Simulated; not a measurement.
Values are calculated unless marked as measured or tabulated.
Species: Rn53+. Configuration: [Ar] 3d10 4s2 4p3. Level of theory: non-relativistic Kohn-Sham, exchange-only PBE, spin-polarised, spherical densities, point nucleus; open shells are filled with parallel spins first (spin-orbit coupling, left out, can overturn this in heavy ions); relativity is left out, which matters for an element this heavy (a radial shooting solver on a logarithmic mesh with Libxc functionals). Some entries of the table are withheld. Estimate them.

orbital,occ.,eigenvalue (Ry),<r> (bohr),r(max) (bohr)
1s up,1,-6627.543,0.01759,0.01168
1s down,1,-6627.276,0.01759,0.01168
2s up,1,-1304.888,0.07370,0.06326
2s down,1,-1304.748,0.07370,0.06326
2p up,3,-1267.335,0.06219,0.04899
2p down,3,-1267.102,0.06220,0.04900
3s up,1,-466.9658,0.1811,0.1701
3s down,1,-466.7036,0.1810,0.1701
3p up,3,-449.5569,0.1717,0.1594
3p down,3,-449.2641,0.1717,0.1595
3d up,5,(1),0.1489,0.1244
3d down,5,(2),0.1488,0.1244
4s up,1,-233.5414,0.3494,0.3485
4s down,1,-232.1847,0.3496,0.3482
4p up,3,-225.7155,0.3442,0.3426
4p down,0,-224.3733,0.3443,0.3422

Answer. 
(1) 3d up eigenvalue (Ry): -417.7651
(2) 3d down eigenvalue (Ry): -417.5057

Time and hardware: the run behind this took 0.15 s of wall time on one thread (processor not recorded).
